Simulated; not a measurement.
Values are calculated unless marked as measured or tabulated.
Species: Es+. Configuration: [Rn] 5f11 7s1.

Code: a radial shooting solver on a logarithmic mesh with Libxc functionals. Model: Dirac Kohn-Sham, relativistic LDA (MacDonald-Vosko exchange, VWN5 correlation), spin-unpolarised, spherical densities, finite nucleus; open shells fill j = l - 1/2 first; Fermi nuclear charge, rms radius 5.85 fm (estimated from 0.836 A^(1/3) + 0.57 fm).

Energy parts (eV):
| part | energy |
|---|---|
| total | -921477.92 |
| kinetic | 1171273.76 |
| electron-nucleus | -2420718.24 |
| Hartree | 340021.50 |
| exchange-correlation | -12054.94 |

Orbitals (lengths in bohr, moments of r in powers of bohr):
| orbital | occ. | eigenvalue (eV) | <r^2> | <r^4> | small-component weight |
|---|---|---|---|---|---|
| 1s1/2 | 2 | -137452.4 | 0.0002139 | 1.341e-07 | 1.50e-01 |
| 2s1/2 | 2 | -26440.10 | 0.003107 | 0.00001746 | 3.60e-02 |
| 2p1/2 | 2 | -25602.75 | 0.002100 | 9.720e-06 | 3.62e-02 |
| 2p3/2 | 4 | -20148.63 | 0.003254 | 0.00002085 | 2.97e-02 |
| 3s1/2 | 2 | -6836.841 | 0.02014 | 0.0006183 | 1.25e-02 |
| 3p1/2 | 2 | -6446.024 | 0.01791 | 0.0005151 | 1.25e-02 |
| 3p3/2 | 4 | -5163.379 | 0.02392 | 0.0008959 | 1.05e-02 |
| 3d3/2 | 4 | -4547.204 | 0.01775 | 0.0005541 | 1.05e-02 |
| 3d5/2 | 6 | -4296.975 | 0.01933 | 0.0006462 | 9.99e-03 |
| 4s1/2 | 2 | -1817.035 | 0.09189 | 0.01209 | 4.67e-03 |
| 4p1/2 | 2 | -1635.022 | 0.09062 | 0.01203 | 4.58e-03 |
| 4p3/2 | 4 | -1287.883 | 0.1165 | 0.01969 | 3.82e-03 |
| 4d3/2 | 4 | -999.3421 | 0.1134 | 0.01970 | 3.61e-03 |
| 4d5/2 | 6 | -936.9448 | 0.1213 | 0.02246 | 3.44e-03 |
| 4f5/2 | 6 | -554.6784 | 0.1102 | 0.02110 | 3.10e-03 |
| 4f7/2 | 8 | -537.3780 | 0.1138 | 0.02245 | 3.03e-03 |
| 5s1/2 | 2 | -420.2660 | 0.3765 | 0.1982 | 1.62e-03 |
| 5p1/2 | 2 | -345.1785 | 0.4014 | 0.2291 | 1.52e-03 |
| 5p3/2 | 4 | -255.4790 | 0.5174 | 0.3817 | 1.23e-03 |
| 5d3/2 | 4 | -145.2865 | 0.6281 | 0.5937 | 1.02e-03 |
| 5d5/2 | 6 | -131.9111 | 0.6766 | 0.6910 | 9.53e-04 |
| 5f5/2 | 6 | -12.3787 | 1.606 | 6.147 | 4.91e-04 |
| 5f7/2 | 5 | -10.5917 | 1.764 | 7.807 | 4.62e-04 |
| 6s1/2 | 2 | -64.1310 | 1.849 | 4.959 | 3.86e-04 |
| 6p1/2 | 2 | -41.9658 | 2.324 | 8.165 | 3.07e-04 |
| 6p3/2 | 4 | -28.3536 | 3.340 | 17.24 | 2.11e-04 |
| 6d3/2 | 0 | -7.0506 | 9.870 | 181.8 | 6.94e-05 |
| 6d5/2 | 0 | -6.4389 | 11.28 | 235.9 | 5.93e-05 |
| 7s1/2 | 1 | -9.7141 | 13.85 | 287.3 | 4.74e-05 |
| 7p1/2 | 0 | -6.1524 | 21.33 | 692.0 | 3.01e-05 |
| 7p3/2 | 0 | -4.9945 | 28.66 | 1229 | 2.36e-05 |

The highest occupied level is 7s1/2 at -9.714 eV. The electron density at the nucleus is 1.099e+07 e/bohr^3. The density falls to 0.001 e/bohr^3 at r = 4.39 bohr. Summed over all electrons, <r^2> = 68.18 bohr^2, which gives a Langevin (diamagnetic) susceptibility term of -54 x 10^-6 cm^3/mol. For comparison, the ionisation energy in NIST's Atomic Spectra Database is 12.2 eV (semi-empirical). In exact Kohn-Sham theory the highest level is minus the ionisation energy, but local and semilocal functionals leave it too shallow, through self-interaction and a potential that decays too fast; potentials with the right tail come closer.

Beside tabulated values, note that spin-unpolarised runs miss the spin-polarisation part of the exchange energy of open shells.

The calculation behind this needed 0.24 s of wall time on one thread (processor not recorded).
